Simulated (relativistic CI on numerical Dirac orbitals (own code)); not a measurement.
## The 46-electron sequence from Rn XLI to Lr LVIII

Calculated at this level of theory: Dirac-Coulomb-Breit CI, separate exchange-only KLI orbitals for each configuration, QED by a radiative potential, unscaled Slater integrals (own radial code, finite nucleus).

CI space (outside the closed core [Ar] 3d10): 4s2.4p6.4d10, 4s2.4p6.4d9.4f, 4s2.4p6.4d9.5s, 4s2.4p6.4d9.5p, 4s2.4p5.4d10.4f, 4s2.4p6.4d9.5d, 4s.4p6.4d10.4f. Double excitations out of closed p, d and f shells are left out; levels of such configurations are missing from the list, as are those of other unlisted configurations, and high levels can miss mixing partners.

Energies above each ion's lowest level, in eV. Levels are followed by their leading LS label, which can pass from one level to another where the coupling changes.

```csv
Ion,4s2.4p6.4d10 1S_0,4s2.4p6.4d9.4f 3P°_0,4s2.4p6.4d9.4f 3P°_1,4s2.4p6.4d9.4f 3H°_5,4s2.4p6.4d9.4f 3D°_2
Rn XLI,0,249.07,252.73,257.96,258.59
Fr XLII,?,?,?,?,?
Ra XLIII,0,258.85,262.77,268.04,268.81
Ac XLIV,0,263.74,267.79,273.07,273.91
Th XLV,0,268.62,272.8,278.1,279.01
Pa XLVI,0,273.5,277.82,283.13,284.1
Cm LI,0,297.91,302.89,308.24,309.51
Bk LII,0,302.8,307.9,313.26,314.59
Cf LIII,0,307.68,312.92,318.28,319.66
Es LIV,0,312.57,317.94,323.3,324.74
Fm LV,0,317.45,322.95,328.32,329.81
Md LVI,0,322.34,327.97,333.34,334.89
No LVII,0,327.23,333,338.36,339.96
Lr LVIII,0,332.12,338.02,343.38,345.04
```

(1) Fill in the row of Fr XLII.

The lowest level keeps the configuration 4s2.4p6.4d10 and J = 0 throughout.

Between Z = 100 and 103 the energy of 4s2.4p6.4d9.4f 3P°_0 follows a local power law Z^1.5. For orientation: electrostatic splittings inside a shell grow about linearly with the screened charge, excitations that change n as its square, and fine structure as its fourth power; written in Z itself the exponents are larger, since the screened charge grows faster in proportion.

Results:

(1) 4s2.4p6.4d10 1S_0 0, 4s2.4p6.4d9.4f 3P°_0 253.96, 4s2.4p6.4d9.4f 3P°_1 257.75, 4s2.4p6.4d9.4f 3H°_5 263, 4s2.4p6.4d9.4f 3D°_2 263.7 (eV).

Timing: 14 timed runs behind this took 0.28 to 0.35 s of wall time each (median 0.29 s), on one thread of Intel Xeon 6975P-C (Granite Rapids). The hosts were shared with other jobs, which can slow a run.
